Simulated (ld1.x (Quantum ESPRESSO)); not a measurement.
# Scattering properties, PAW potential for Cd (Z = 48)

cadmium, PAW, made with ld1.x (Quantum ESPRESSO) 7.5 (PBE, fully relativistic). Core [Kr], reference 4d10 5s0 5p0 (charge +2). Waves: 5s (bound, empty): rcut 1.45, rcutus 2.00 bohr; 5s channel at -1.1 Ry: rcut 1.45, rcutus 2.00 bohr; 5p (bound, empty): rcut 2.15, rcutus 2.80 bohr; 5p channel at 0.6 Ry: rcut 2.15, rcutus 2.80 bohr; 4d (bound): rcut 1.70, rcutus 2.00 bohr; 4d channel at -1.1 Ry: rcut 1.70, rcutus 2.00 bohr. Local part: all-electron potential smoothed inside 2.15 bohr (lloc = -1). Core correction: Bessel-smoothed model core, default radius (core density twice the valence density). Augmentation charge: BESSEL, radius 1.10 bohr.

Open shells are filled in proportion to 2j + 1 (rel_dist='average').

The phase is arctan(r·u′/u) with u = r·R(r), unwrapped; energies in Ry, scanned from -4 to 5 Ry. A pole is an energy at which the radial function vanishes at the test radius. The pseudo phase is shifted by a multiple of π to meet the all-electron one at the reference energy, and phase errors are pseudo minus all-electron; the curves can meet again beyond the range given. Levels narrower than the energy grid can be missing from the lists of poles.

**Question.** For each channel, where are the poles, and over which energies does the pseudopotential scatter like the atom?

**Answer.**

```
channel  radius (bohr)  reference energy (Ry)  poles, all-electron  poles, pseudo  unbroken range about the reference energy with phases within 0.05 rad  phase error 1 Ry above the reference energy (rad)
      s           3.04                  -1.57                -0.75          -0.75                                                              below 1.8                                             +0.000
   p1/2           3.04                  -1.10                 0.14     0.14, 4.36                                                              below 2.3                                             -0.000
   p3/2           3.04                  -1.06                 0.28     0.28, 4.32                                                              below 2.4                                             -0.000
   d3/2           3.04                  -2.27          -2.22, 2.06    -2.22, 2.04                                                              below 4.3                                             +0.000
   d5/2           3.04                  -2.22          -2.16, 2.10    -2.16, 2.08                                                              below 4.4                                             -0.000
```

The ghost test of this file was not conclusive.

Phases in the d3/2 channel:

| E (Ry) | all-electron | pseudo |
| --- | --- | --- |
| -4.00 | 1.379 | 1.379 |
| -3.76 | 1.370 | 1.370 |
| -3.52 | 1.359 | 1.359 |
| -3.28 | 1.346 | 1.346 |
| -3.04 | 1.328 | 1.328 |
| -2.80 | 1.301 | 1.301 |
| -2.56 | 1.241 | 1.241 |
| -2.32 | 0.130 | 0.129 |
| -2.08 | -1.733 | -1.733 |
| -1.84 | -1.808 | -1.808 |
| -1.60 | -1.854 | -1.854 |
| -1.36 | -1.900 | -1.900 |
| -1.12 | -1.957 | -1.957 |
| -0.88 | -2.035 | -2.035 |
| -0.64 | -2.157 | -2.157 |
| -0.40 | -2.372 | -2.372 |
| -0.16 | -2.788 | -2.789 |
| 0.08 | -3.455 | -3.457 |
| 0.32 | -3.996 | -3.998 |
| 0.56 | -4.280 | -4.282 |
| 0.80 | -4.434 | -4.435 |
| 1.04 | -4.527 | -4.529 |
| 1.28 | -4.591 | -4.592 |
| 1.52 | -4.638 | -4.639 |
| 1.76 | -4.675 | -4.676 |
| 2.00 | -4.705 | -4.707 |
| 2.24 | -4.733 | -4.735 |
| 2.48 | -4.758 | -4.761 |
| 2.72 | -4.783 | -4.787 |
| 2.96 | -4.809 | -4.814 |
| 3.20 | -4.837 | -4.843 |
| 3.44 | -4.870 | -4.879 |
| 3.68 | -4.910 | -4.923 |
| 3.92 | -4.963 | -4.984 |
| 4.16 | -5.041 | -5.077 |
| 4.40 | -5.169 | -5.241 |
| 4.64 | -5.415 | -5.588 |
| 4.88 | -5.962 | -6.328 |

The calculation behind this took 4.1 s of wall time on one thread (processor not recorded).
